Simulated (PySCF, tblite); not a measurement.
Isomers of C5H13Si2 (doublet state). Computed values, GFN2-xTB/tblite, gas phase, harmonic and unscaled. This tight-binding method is rough: wavenumbers can miss measured ones by several per cent, in bad cases by 10 to 20. Modes of hydrogen on silicon can be 10 to 20 % off. One conformer each. Open shells enter through the occupations alone, without spin polarisation, and single modes of such species can be off by tens of per cent.

Electronic energies: B3LYP/pcH-1 single points on the GFN2-xTB geometries (PySCF, gas phase).

| SMILES | electronic energy, lowest = 0 (kJ/mol) |
| --- | --- |
| C=CC[C@H]([SiH2])C[SiH3] | 52.4 |
| C=CC[C]([SiH3])C[SiH3] | 56.6 |
| C[CH]CC1[SiH2]C[SiH2]1 | 0.4 |
| C=C(C)[C]([SiH3])C[SiH3] | 0.0 |

**Question.** How do GFN2-xTB zero-point energies change the relative energies?

**Answer.** 
| SMILES | ZPE (kJ/mol) | of it from modes above 1550 cm⁻¹ | electronic (kJ/mol) | with ZPE, lowest = 0 (kJ/mol) | lowest mode (cm⁻¹) | rings |
| --- | --- | --- | --- | --- | --- | --- |
| C=C(C)[C]([SiH3])C[SiH3] | 392.4 | 207.6 | 0.0 | 0.0 | 60 | 0 |
| C[CH]CC1[SiH2]C[SiH2]1 | 405.0 | 213.6 | 0.4 | 13.0 | 35 | 1 |
| C=CC[C@H]([SiH2])C[SiH3] | 403.3 | 220.6 | 52.4 | 63.3 | 57 | 0 |
| C=CC[C]([SiH3])C[SiH3] | 392.0 | 216.2 | 56.6 | 56.2 | 38 | 0 |

The zero-point energies span 13.0 kJ/mol, from `C=CC[C]([SiH3])C[SiH3]` to `C[CH]CC1[SiH2]C[SiH2]1`. The lowest isomer stays, but the order above it changes.

**Question.** And how do the electronic energies of GFN2-xTB itself compare?

**Answer.** `C=C(C)[C]([SiH3])C[SiH3]` 0.0; `C[CH]CC1[SiH2]C[SiH2]1` 105.0; `C=CC[C@H]([SiH2])C[SiH3]` 65.1; `C=CC[C]([SiH3])C[SiH3]` 55.9 kJ/mol, lowest = 0. Against the energies above, taken from the same isomer `C=C(C)[C]([SiH3])C[SiH3]`, the largest difference is 104.6 kJ/mol.

**Question.** What do entropy and thermal enthalpy add at 298.15 K and 1 bar (rigid rotor, harmonic oscillator, one conformer each)?

**Answer.** 
```tsv
SMILES	point group	symmetry number	S (J/(mol K))	H − H(0) (kJ/mol)	ZPE + H − H(0) − TS (kJ/mol)
C=C(C)[C]([SiH3])C[SiH3]	C1	1	439.5	32.53	293.9
C[CH]CC1[SiH2]C[SiH2]1	C1	1	433.8	31.11	306.8
C=CC[C@H]([SiH2])C[SiH3]	C1	1	438.5	31.85	304.4
C=CC[C]([SiH3])C[SiH3]	C1	1	451.5	32.90	290.3
```

S holds R ln(2S + 1) for the spin.

Wall time of the runs with 20 atoms in the input: PySCF (4 runs), 2.1 to 4.5 min each. They ran on one thread of various Arm Neoverse and Intel Xeon processors. Each time covers all that its run computed. The hosts were shared with other jobs.
